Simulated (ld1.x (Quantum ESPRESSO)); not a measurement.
## Building the ultrasoft potential for In (Z = 49) (PBEsol, scalar-relativistic).

Input for ld1.x (Quantum ESPRESSO) 7.5:

```
&input
   title='In', zed=49., rel=1, dft='PBESOL', iswitch=3,
   config='[Kr] 4d10 5s2 5p0.5 5d-2',
   nld=3, rlderiv=2.95, eminld=-3.0, emaxld=5.0, deld=0.02
 /
 &inputp
   pseudotype=3, tm=.true., lloc=-1, rcloc=2.15,
   nlcc=.true., new_core_ps=.true.,
   which_augfun='PSQ', rmatch_augfun=1.80,
   file_pseudopw='In.UPF', file_wfcaegen='ae.wfc', file_wfcncgen='nc.wfc', file_beta='beta', file_chi='chi', file_wfcusgen='us.wfc'
 /
5
5S  1  0   2.00   0.00  1.65  2.15  0.0
5S  1  0   0.00   0.65  1.65  2.15  0.0
5P  2  1   0.50   0.00  2.10  2.70  0.0
5P  2  1   0.00   3.95  2.10  2.70  0.0
5D  3  2  -2.00   0.25  2.25  2.70  0.0
 &test
   configts(1)='5s2 5p0.5'
 /
```

Command:

```bash
ld1.x < In.in > In.out
```

The program printed (shortened: banner, matrices, multipoles, cross overlaps and the repeated all-electron block are left out):

```
Program LD1 v.7.5

     !!!!!!!!!!!!!!!!!!! WARNING !!!!!!!!!!!!!!!!!!!!!!!
     Message from routine ld1_readin:
     US requires at least two energies per channel 5D
     !!!!!!!!!!!!!!!!!!!!!!!!!!!!!!!!!!!!!!!!!!!!!!!!!!!
     --------------------------- All-electron run ----------------------------

     In
     scalar relativistic calculation

     atomic number is 49.00
     dft =PBESOL   lsd =0 sic =0 latt =0  beta=0.20 tr2=1.0E-14
     Exchange-correlation= PBESOL
                           (   1   4  10   8   0   0   0)
     mesh =1241 r(mesh) = 100.30140 a.u. xmin = -7.00 dx = 0.01250
     1 Ry =  13.60569312 eV, c = 137.03599908

     n l     nl                  e(Ry)          e(Ha)          e(eV)
     1 0     1S 1( 2.00)     -2039.0741     -1019.5371    -27743.0168
     2 0     2S 1( 2.00)      -305.5462      -152.7731     -4157.1675
     2 1     2P 1( 6.00)      -274.3177      -137.1589     -3732.2829
     3 0     3S 1( 2.00)       -58.1700       -29.0850      -791.4430
     3 1     3P 1( 6.00)       -47.9452       -23.9726      -652.3273
     4 0     4S 1( 2.00)        -9.0414        -4.5207      -123.0142
     4 1     4P 1( 6.00)        -5.9923        -2.9961       -81.5292
     3 2     3D 1(10.00)       -32.0599       -16.0300      -436.1973
     4 2     4D 1(10.00)        -1.6241        -0.8120       -22.0967
     5 0     5S 1( 2.00)        -0.8417        -0.4209       -11.4523
     5 1     5P 1( 0.50)        -0.3902        -0.1951        -5.3095

     final scf error:  3.4E-15 reached in  26 iterations

     Etot =  -11757.778948 Ry,   -5878.889474 Ha, -159972.732176 eV

     Ekin =   12254.460311 Ry,    6127.230155 Ha,  166730.426374 eV
     Encl =  -28423.276554 Ry,  -14211.638277 Ha, -386718.378341 eV
     Eh   =    4724.463657 Ry,    2362.231829 Ha,   64279.602690 eV
     Exc  =    -313.426362 Ry,    -156.713181 Ha,   -4264.382898 eV

     normalization and overlap integrals

     s(1S/1S) =  1.000000  <r> =   0.0297  <r2> =    0.0012  r(max) =   0.0192
     s(2S/2S) =  1.000000  <r> =   0.1286  <r2> =    0.0195  r(max) =   0.1090
     s(2P/2P) =  1.000000  <r> =   0.1122  <r2> =    0.0154  r(max) =   0.0870
     s(3S/3S) =  1.000000  <r> =   0.3488  <r2> =    0.1392  r(max) =   0.3153
     s(3P/3P) =  1.000000  <r> =   0.3473  <r2> =    0.1400  r(max) =   0.3075
     s(4S/4S) =  1.000000  <r> =   0.8480  <r2> =    0.8144  r(max) =   0.7658
     s(4P/4P) =  1.000000  <r> =   0.9219  <r2> =    0.9731  r(max) =   0.8152
     s(3D/3D) =  1.000000  <r> =   0.3245  <r2> =    0.1251  r(max) =   0.2581
     s(4D/4D) =  1.000000  <r> =   1.1822  <r2> =    1.6793  r(max) =   0.9354
     s(5S/5S) =  1.000000  <r> =   2.5375  <r2> =    7.3541  r(max) =   2.1344
     s(5P/5P) =  1.000000  <r> =   3.3875  <r2> =   13.3371  r(max) =   2.7406

     ------------------------ End of All-electron run ------------------------

     --------------------- Generating US pseudopotential ---------------------

      Generating local potential from pseudized AE potential:
      Matching radius rcloc =   2.1500

      Local pseudo, rcloc= 2.134 Estimated cut-off energy=     5.33 Ry

      Computing core charge for nlcc:

       r > 1.96 : true rho core
      Core charge pseudized with two Bessel functions
      Integrated core pseudo-charge :  10.72
      Wfc-us  5S rcutus= 2.134  Estimated cut-off energy=     9.75 Ry
      Wfc-us  5S rcutus= 2.134  Estimated cut-off energy=    12.26 Ry
      Wfc-us  5P rcutus= 2.673  Estimated cut-off energy=    10.43 Ry
      Wfc-us  5P rcutus= 2.673  Estimated cut-off energy=    22.18 Ry
      Wfc-us  5D rcutus= 2.673  Estimated cut-off energy=    14.44 Ry

     Q pseudized with Bessel functions
     Expected ecutrho=     112.4117 due to l1=  2   l2=  2

     ------------------- End of pseudopotential generation -------------------

     Computing logarithmic derivative in   2.93571
     Computing logarithmic derivative in   2.93571
     Computing the partial wave expansion
     R is outside the sphere for l=    0 j= 0.00
     R is outside the sphere for l=    0 j= 0.00
     R is outside the sphere for l=    1 j= 0.00
     R is outside the sphere for l=    1 j= 0.00
     R is outside the sphere for l=    2 j= 0.00

     ---------------------- Testing the pseudopotential ----------------------

     In
     scalar relativistic calculation

     atomic number is 49.00   valence charge is  3.00
     dft =PBESOL   lsd =0 sic =0 latt =0  beta=0.20 tr2=1.0E-14
     mesh =1241 r(mesh) = 100.30140 xmin = -7.00 dx = 0.01250

     n l     nl             e AE (Ry)        e PS (Ry)    De AE-PS (Ry)
     1 0     5S   1( 2.00)       -0.84173       -0.84173        0.00000
     2 1     5P   1( 0.50)       -0.39024       -0.39024        0.00000

     eps = 1.6E-16  iter =  3

     Etot =  -11757.778948 Ry,   -5878.889474 Ha, -159972.732176 eV
     Etotps =   -17.538559 Ry,      -8.769279 Ha,    -238.624248 eV

     Ekin =       1.057222 Ry,       0.528611 Ha,      14.384242 eV
     Encl =      -6.750812 Ry,      -3.375406 Ha,     -91.849474 eV
     Ehrt =       2.095421 Ry,       1.047711 Ha,      28.509659 eV
     Ecxc =     -15.343875 Ry,      -7.671938 Ha,    -208.764055 eV
     (Ecc =     -13.727721 Ry,      -6.863861 Ha,    -186.775164 eV)
     Epseu=       1.403485 Ry,       0.701742 Ha,      19.095381 eV

     ---------------------- End of pseudopotential test ----------------------
```

Generation and configuration tests took about 1.3 s on one core of a shared server CPU.

Transferability test of the new file with ld1.x, input:

```
&input
   title='In', zed=49., rel=1, dft='PBESOL', iswitch=2,
   config='[Kr] 4d10 5s2 5p0.5 5d-2'
 /
 &test
   file_pseudo='In.UPF', nconf=8,
   configts(1)='5s2 5p0.5',
   configts(2)='5s2 5p1',
   configts(3)='5s2 5p0',
   configts(4)='5s1 5p0',
   configts(5)='5s1 5p1',
   configts(6)='5s0 5p3',
   configts(7)='5s2 5p1.3',
   configts(8)='5s1 5p2'
 /
```

```bash
ld1.x < In.test.in > In.test.out
```

Pseudopotential blocks of its output, shortened (energy terms left out):

```
     ---------------------- Testing the pseudopotential ----------------------

     n l     nl             e AE (Ry)        e PS (Ry)    De AE-PS (Ry)
     1 0     5S   1( 2.00)       -0.84173       -0.84173        0.00000
     2 1     5P   1( 0.50)       -0.39024       -0.39024        0.00000

     eps = 1.3E-16  iter =  3

     Etot =  -11757.778948 Ry,   -5878.889474 Ha, -159972.732176 eV
     Etotps =   -17.538559 Ry,      -8.769279 Ha,    -238.624248 eV

     ---------------------- End of pseudopotential test ----------------------

          ---------------------- Testing the pseudopotential ----------------------

     n l     nl             e AE (Ry)        e PS (Ry)    De AE-PS (Ry)
     1 0     5S   1( 2.00)       -0.60675       -0.60541       -0.00134
     2 1     5P   1( 1.00)       -0.18510       -0.18462       -0.00048

     eps = 8.7E-15  iter =  9

     Etot =  -11757.921599 Ry,   -5878.960800 Ha, -159974.673041 eV
     Etotps =   -17.681077 Ry,      -8.840538 Ha,    -240.563303 eV
     dEtot_ae =      -0.142651 Ry
     dEtot_ps =      -0.142518 Ry,   Delta E=      -0.000133 Ry

     ---------------------- End of pseudopotential test ----------------------

          ---------------------- Testing the pseudopotential ----------------------

     n l     nl             e AE (Ry)        e PS (Ry)    De AE-PS (Ry)
     1 0     5S   1( 2.00)       -1.10129       -1.10496        0.00367
     2 1     5P   1( 0.00)       -0.61861       -0.62083        0.00222

     eps = 8.9E-15  iter =  5

     Etot =  -11757.527606 Ry,   -5878.763803 Ha, -159969.312486 eV
     Etotps =   -17.286690 Ry,      -8.643345 Ha,    -235.197400 eV
     dEtot_ae =       0.251343 Ry
     dEtot_ps =       0.251869 Ry,   Delta E=      -0.000526 Ry

     ---------------------- End of pseudopotential test ----------------------

          ---------------------- Testing the pseudopotential ----------------------

     n l     nl             e AE (Ry)        e PS (Ry)    De AE-PS (Ry)
     1 0     5S   1( 1.00)       -1.74067       -1.76976        0.02909  !
     2 1     5P   1( 0.00)       -1.18630       -1.20704        0.02073  !

     eps = 2.9E-15  iter =  5

     Etot =  -11756.110718 Ry,   -5878.055359 Ha, -159950.034744 eV
     Etotps =   -15.854622 Ry,      -7.927311 Ha,    -215.713127 eV
     dEtot_ae =       1.668231 Ry
     dEtot_ps =       1.683936 Ry,   Delta E=      -0.015706 Ry

     ---------------------- End of pseudopotential test ----------------------

          ---------------------- Testing the pseudopotential ----------------------

     n l     nl             e AE (Ry)        e PS (Ry)    De AE-PS (Ry)
     1 0     5S   1( 1.00)       -1.17404       -1.18411        0.01006  !
     2 1     5P   1( 1.00)       -0.67864       -0.68408        0.00544  !

     eps = 6.3E-15  iter =  7

     Etot =  -11757.038556 Ry,   -5878.519278 Ha, -159962.658626 eV
     Etotps =   -16.794551 Ry,      -8.397275 Ha,    -228.501503 eV
     dEtot_ae =       0.740392 Ry
     dEtot_ps =       0.744008 Ry,   Delta E=      -0.003616 Ry

     ---------------------- End of pseudopotential test ----------------------
```

The test run then stopped with an error in chargeps: “negative rho”.
